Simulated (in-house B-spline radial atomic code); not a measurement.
Ionising Cm II (Cm+) with different functionals

Computed with an all-electron radial atomic-structure program (B-spline basis): scalar-relativistic (spin-free X2C) Hamiltonian, Fermi nucleus of rms radius 5.81532 fm, spin-polarised at highest spin, spherical fractional occupations for the functionals, the average over the highest-spin determinants for Hartree-Fock. The ionisation energy is the difference of two self-consistent energies, [Rn] 5f7 7s2 → [Rn] 5f8, without Breit or QED terms; ε is the level of the shell that loses the electron (its least bound occupied spin orbital). The two configurations differ by more than the removed electron. There is no spin-orbit coupling in this Hamiltonian.

Hybrids are left out here: with spherical fractional occupations of an open shell their exact exchange keeps a self-interaction that integer-occupation calculations don't have.

```
           method          rung  ΔSCF (eV)  -ε(7s) (eV)
     Hartree-Fock  Hartree-Fock      13.72        11.81
         LDA VWN5           LDA      12.20        10.44
         LDA PW92           LDA      12.20        10.44
LDA exchange-only           LDA      12.10         9.38
              PBE           GGA      12.05        10.17
           PBEsol           GGA      11.90        10.23
             BLYP           GGA      12.31        10.14
             RPBE           GGA      11.91        10.07
             PW91           GGA      12.06        10.23
             BP86           GGA      12.10        10.37
             AM05           GGA      11.78        10.18
             OLYP           GGA      11.45         9.86
             TPSS      meta-GGA      11.81        10.06
             SCAN      meta-GGA      12.10        10.19
           r2SCAN      meta-GGA      12.30        10.14
          revTPSS      meta-GGA      11.75        10.08
```

(1) How do they compare with the NIST value?

Answers

(1) NIST lists 12.4 eV ± 0.4 (semi-empirical, ground level to ground level). Errors run from -0.95 to +1.32 eV; BLYP is closest (-0.09 eV), though others lie within the uncertainty of it, and part of that can be cancellation, since the calculations leave out spin-orbit coupling, Breit-QED terms, multiplet and fine-structure energies. Hartree-Fock also lacks correlation.

Timing: 16 timed runs behind this needed 0.5 to 1 s of wall time each (median 0.58 s), on one thread (processor not recorded).
